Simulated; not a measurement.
A nudged elastic band was laid between two geometries of C$_{2}$H$_{5}$AlCl$_{2}$O (11 atoms, charge 0, multiplicity 1).

The calculation used UKS PBE0-D4/STO-3G.

- movable images: 5
- climbing image: yes
- spring: 5.0 eV/Å²
- optimiser: quadratic models (default)
- start path: through a guess of the saddle point
- force threshold: 0.05 eV/Å
- iteration limit: 50
- end points: relaxed

First end point:

```xyz
11
Properties=species:S:1:pos:R:3
Al -0.098 -0.681 -0.490
C 1.616 -0.969 0.263
Cl -0.380 -0.794 -2.561
Cl -1.778 -1.315 0.617
O -0.349 1.213 -0.321
C -1.356 1.729 0.242
H 1.653 -0.686 1.319
H 2.389 -0.396 -0.259
H 1.907 -2.023 0.205
H -2.155 1.082 0.692
H -1.449 2.840 0.294
```

Last end point:

```xyz
11
Properties=species:S:1:pos:R:3
Al -1.129 -0.696 -1.431
C 1.176 0.059 0.854
Cl -1.431 -0.988 -3.451
Cl -1.785 -2.107 -0.066
O -0.398 0.742 -0.967
C -0.080 0.875 0.445
H 1.438 0.279 1.897
H 2.029 0.322 0.216
H 0.986 -1.020 0.768
H -0.925 0.583 1.106
H 0.119 1.950 0.629
```

**Question.** Which bonds break or form, and what moves?

**Answer.** Bonds broken: Al1–C2. Bonds formed: C2–C6.

**Question.** Give the energies along the band, and the barrier.

**Answer.** The forces met the threshold. The highest image is number 3 of 0 to 6, 1.55 eV above the first end and 2.24 eV above the last; the last end lies 0.69 eV below the first. Neighbouring images differ by up to 1.8 eV, so the band resolves the path poorly. A vibrational analysis at the climbing image gives one clearly imaginary mode, 379i cm⁻¹: a first-order saddle point. The orbitals were unrestricted but ended closed-shell. Limits of this set-up: minimal basis.

```
image  path coordinate (Å)  energy (eV)  Al1–C2 (Å)  C2–C6 (Å)
    0                 0.00         0.00        1.89       4.01
    1                 1.38         0.07        1.90       3.51
    2                 2.76         0.40        1.90       2.94
    3                 4.13         1.55        2.01       2.18
    4                 5.21        -0.28        2.64       1.59
    5                 6.29        -0.59        3.02       1.55
    6                 7.37        -0.69        3.33       1.55
```

**Question.** What is the geometry of the highest image?

**Answer.** 
```xyz
11
Properties=species:S:1:pos:R:3
Al -0.620 -0.644 -0.798
C 0.959 -0.364 0.412
Cl 0.111 -0.960 -2.719
Cl -1.976 -1.985 0.038
O -1.289 1.029 -0.734
C -0.517 1.238 0.330
H 1.030 0.027 1.431
H 1.797 0.038 -0.164
H 1.140 -1.446 0.543
H -0.906 1.035 1.360
H 0.270 2.031 0.302
```

The run took 8.5 min on 1 thread of AMD EPYC 7R43 64-Core Processor (Zen 3), on a shared host, peak memory 0.2 GiB.
